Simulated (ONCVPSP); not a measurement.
## Rn (Z = 86), ONCV: configuration errors across variants

ONCVPSP 4.0.1 input, shortened (lines: element, Z, core and valence counts, functional; n l f; lmax; l rc ep ncon nbas qcut; lloc lpopt rc5 dvloc0; l nproj debl; icmod fcfact rcfact), LDA (Perdew-Zunger), scalar-relativistic:

```
  Rn 86.00   10    5        3      upf
    1    0    2.00
    2    0    2.00
    2    1    6.00
    3    0    2.00
    3    1    6.00
    3    2   10.00
    4    0    2.00
    4    1    6.00
    4    2   10.00
    4    3   14.00
    5    0    2.00
    5    1    6.00
    5    2   10.00
    6    0    2.00
    6    1    4.00
    2
    0    1.40    0.00    3    7   10.00
    1    1.10    0.00    4    9   12.70
    2    1.80    0.00    3    8    6.80
    4    3    1.05    0.00
    0    2    3.40
    1    2    2.10
    2    2    2.10
    3    3.50    1.70
```

In the d channel the program set the typed energies aside and used -2.433, 0.250 Ha.

All-electron excitation energies from the reference (eV): (1) 5s2 5p6 5d10 6s2 6p6 -32.562; (2) 5s2 5p6 5d10 6s2 6p5 -20.616; (3) 5s2 5p6 5d10 6s2 6p3 29.994; (4) 5s2 5p6 5d10 6s1 6p6 -5.528.

A true bound ghost makes a file unfit for plane-wave use even where its test errors are small: the radial tests pick states by their node count and pass the ghost by.

Errors AE − PS in meV (a dash: test not solved or not reliable):

```csv
change,(1),(2),(3),(4),bound ghosts,GHOST(+) flags above zero
base,+14,+9.3,-15,+0.2,none,s
d: qcut 4.2,+12,+8.4,-17,-1.1,none,"s, d"
d: qcut 5.1,+13,+8.9,-16,-0.6,none,"s, d"
d: qcut 5.7,+13,+9.0,-16,-0.3,none,"s, d"
d: qcut 6.5,+14,+9.2,-15,0.0,none,"s, d"
d: qcut 8,+14,+9.4,-15,+0.4,none,s
d: qcut 8.7,+14,+9.4,-14,+0.6,none,s
d: qcut 9.4,–,–,–,–,d,s
d: qcut 10.4,+15,+9.5,-14,+0.7,none,s
```

(1) Give the same row for: d: qcut 7.3.

Answers

(1) +14, +9.3, -15, +0.3; bound ghosts: none; GHOST(+) flags above zero: s.

Timing: 10 timed runs behind this took 2.5 to 3.3 s of wall time each (median 3.2 s), on one thread (processor not recorded).
